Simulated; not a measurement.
Reactions of CH8O4Si2 (`C[SiH](O)[Si](O)(O)O`).

Program: an electronic-structure code. Geometries: PBE0-D4/def2-TZVP. ΔE: electronic, gas phase. CCSD(T)/CBS adds triple-zeta CCSD(T) − MP2 to the extrapolated MP2 energy (def2 sets, frozen cores). This one scheme is used for every species. DFT in def2-TZVPP. def2 core potentials past Kr. For Ga, Sb outer-core shells are correlated without core-valence functions, which leaves a few kJ/mol of doubt a bond. Scalar relativity is left out up to krypton. Each species was taken in one conformer, which may not be the lowest. Close contacts that the SMILES don't draw, and that count in the energies: Ga···O 2.20 Å in `O[Si](O)(O)[O][GaH2]`.

| reaction | CCSD(T)/CBS(def2) (kJ/mol) |
| --- | --- |
| `C[SiH](O)[Si](O)(O)O` + H–F → `C[SiH](O)F` + `O[SiH](O)O` | -177 |
| `C[SiH](O)[Si](O)(O)O` + PH₃ → `C[SiH](O)P` + `O[SiH](O)O` | -40 |
| `C[SiH](O)[Si](O)(O)O` + HCl → `C[SiH](O)Cl` + `O[SiH](O)O` | -133 |
| `C[SiH](O)[Si](O)(O)O` + `C=CS` → `C=CS[Si](O)(O)O` + `C[SiH2]O` | -79 |
| `C[SiH](O)[Si](O)(O)O` + `O[SiH2]F` → `O[Si](O)(O)O[SiH2]F` + `C[SiH2]O` | ? |
| `C[SiH](O)[Si](O)(O)O` + `[SbH3]` → `C[SiH](O)[SbH2]` + `O[SiH](O)O` | ? |
| `C[SiH](O)[Si](O)(O)O` + `[OH][GaH2]` → `O[Si](O)(O)[O][GaH2]` + `C[SiH2]O` | -164 |
| `C[SiH](O)[Si](O)(O)O` + CH₃OH → `CO[Si](O)(O)O` + `C[SiH2]O` | -129 |
| `C[SiH](O)[Si](O)(O)O` + `O[SiH](O)F` → `C[Si@H](O)O[Si@@H](O)F` + `O[SiH](O)O` | ? |
| `C[SiH](O)[Si](O)(O)O` + H₂ → `C[SiH2]O` + `O[SiH](O)O` | -36 |

Q: Fill in the missing values. (Estimate.)

A: the program gave: `C[SiH](O)[Si](O)(O)O` + `O[SiH2]F` → `O[Si](O)(O)O[SiH2]F` + `C[SiH2]O`: -152.7 kJ/mol; `C[SiH](O)[Si](O)(O)O` + `[SbH3]` → `C[SiH](O)[SbH2]` + `O[SiH](O)O`: -50.3 kJ/mol; `C[SiH](O)[Si](O)(O)O` + `O[SiH](O)F` → `C[Si@H](O)O[Si@@H](O)F` + `O[SiH](O)O`: -158.8 kJ/mol.

Largest T1 diagnostic: 0.015, for `[OH][GaH2]`.

Wall times of runs on species here (2 to 15 atoms): PBE0-D4/def2-TZVPP single point (22 runs), 0.05 to 20 s each on 2 to 4 threads, plus one NVIDIA H100 GPU for 5 of the runs; PBE0-D4/def2-TZVP vibrational analysis (16 runs), 0.15 s to 3.2 min each on 2 to 4 threads, plus one NVIDIA H100 GPU for one of the runs. They ran on various AMD EPYC, Arm Neoverse and Intel Xeon processors (where recorded). Some hosts and some GPUs were shared, so the times are rough. The program was a development build.
